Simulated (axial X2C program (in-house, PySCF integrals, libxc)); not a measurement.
DsH⁻ with a deliberately poor setting

Computed with an axial X2C code built on PySCF integrals.

Input:
```json
{
 "zs": [
  110,
  1
 ],
 "q": -1,
 "bas": [
  "dyall-av2z",
  "dyall-av2z"
 ],
 "levels": [
  "PBE0",
  "HF",
  "B3LYP",
  "PBE"
 ],
 "cc": false,
 "r0": 1.6,
 "npts": 10,
 "nst": 2,
 "ntry": 6,
 "opt": {
  "pick": 1
 }
}
```
```bash
python so2c_b.py task.json out
```

Keys: zs atomic numbers; q charge; bas basis sets; levels methods; cc coupled cluster on or off; r0 starting distance in Å; npts points on the curve; nst determinants followed; ntry starts of the search; pick rank of the determinant followed. HF also brings MP2.

**Question.** One numerical setting was spoiled on purpose. Which, and what came out?

**Answer.** An excited determinant was followed. States: spin-free M_S = 1, Λ = 2; 2c Ω = 2. The apparent results, which are not to be taken for properties of DsH⁻:

| Hamiltonian | level | points converged | Re (Å) | ωe (cm⁻¹) | De (eV) | curve-fit residual (μEh) |
| --- | --- | --- | --- | --- | --- | --- |
| spin-free | PBE0 | 10 of 10 | 1.639 | 1957 | 2.10 | 0.012 |
| spin-free | HF | 10 of 10 | 1.646 | 1875 | 1.91 | 0.21 |
| spin-free | MP2 | 10 of 10 | 1.623 | 2129 | 1.68 | 0.6 |
| spin-free | B3LYP | 10 of 10 | 1.650 | 1897 | 2.04 | 0.067 |
| spin-free | PBE | 10 of 10 | 1.648 | 1932 | 2.02 | 0.021 |
| 2c | PBE0 | 10 of 10 | 1.617 | 2135 | 2.64 | 0.0062 |
| 2c | HF | 10 of 10 | 1.614 | 2143 | 2.05 | 0.0068 |
| 2c | MP2 | 10 of 10 | 1.589 | 2312 | 2.02 | 0.22 |
| 2c | B3LYP | 10 of 10 | 1.628 | 2065 | 2.55 | 0.0069 |
| 2c | PBE | 10 of 10 | 1.631 | 2057 | 2.51 | 0.015 |

Cost: 11 timed runs behind this (inputs of 2 atoms) took 3.4 to 27 s of wall time each (median 6.1 s), on one thread of Arm Neoverse V1. The hosts were shared with other jobs, which can slow a run.
